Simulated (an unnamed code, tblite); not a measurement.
Cost and result up the ladder for cis-[MnF2(acac)2]- (C₁₀H₁₄F₂MnO₄⁻) (31 atoms). Total charge -1; quintet. Geometry: PBE-D4/def2-SVP.

```xyz
31

Mn    1.412    0.494   -0.599
F     2.078   -0.752   -1.700
F     2.775    1.628   -0.801
O    -0.205   -0.689   -0.328
C    -0.168   -1.924   -0.004
C    -1.370   -2.732   -0.467
C     0.862   -2.566    0.710
C     2.009   -1.888    1.223
C     3.080   -2.716    1.930
O     2.223   -0.650    1.133
H    -1.382   -3.766   -0.073
H    -2.302   -2.209   -0.168
H    -1.368   -2.764   -1.578
H     0.770   -3.648    0.889
H     2.750   -3.744    2.182
H     3.405   -2.189    2.849
H     3.969   -2.781    1.266
O     0.051    1.454   -2.079
C    -1.052    1.969   -1.759
C    -2.072    2.139   -2.883
C    -1.423    2.391   -0.447
C    -0.596    2.264    0.688
C    -1.087    2.809    2.022
O     0.558    1.724    0.735
H    -2.448    1.134   -3.172
H    -2.936    2.776   -2.607
H    -1.567    2.560   -3.776
H    -2.405    2.867   -0.314
H    -2.070    3.313    1.952
H    -0.337    3.520    2.426
H    -1.152    1.973    2.749
```

The unnamed code on 2 threads of AMD EPYC 7R13 on a shared host and a share (18 GiB) of an NVIDIA H100 80GB HBM3; xTB runs through tblite. Times are rough, summed over both states, and most runs start from the orbitals of an earlier one. No level here is sound enough to serve as a yardstick. The other state is a quartet, and no other spin of it was run.

The xTB rows come from tblite. Single mean-field runs in def2-TZVP are fitted with def2-universal-jkfit.

Run but left out: HF/def2-TZVP, PBE0-D4/def2-TZVP, PBE-QIDH/def2-TZVP (neutral quartet: ⟨S²⟩ 4.17 to 5.07, where a pure state has 3.75).

Raw xTB energies of ions are shifted by several eV, and xTB has no spin-polarisation term.

| level | functions | vertical IE (eV) | remarks |
| --- | --- | --- | --- |
| PBE-D4/def2-TZVP | 625 | 2.84 | spin-contaminated (⟨S²⟩ 3.91) (quartet) |
| GFN1-xTB | 101 | 8.46 | – |
| BLYP-D4/def2-TZVP (with forces) | 625 | 2.74 | spin-contaminated (⟨S²⟩ 3.88) (quartet) |
| r2SCAN-D4/def2-TZVP | 625 | 3.22 | spin-contaminated (⟨S²⟩ 4.01) (quartet) |
| GFN2-xTB | 87 | 6.49 | – |

Estimate how long each takes.

PBE-D4/def2-TZVP 9.1 s; BLYP-D4/def2-TZVP (with forces) 11 s; r2SCAN-D4/def2-TZVP 13 s. On shared hardware such times vary by a factor of up to 3.
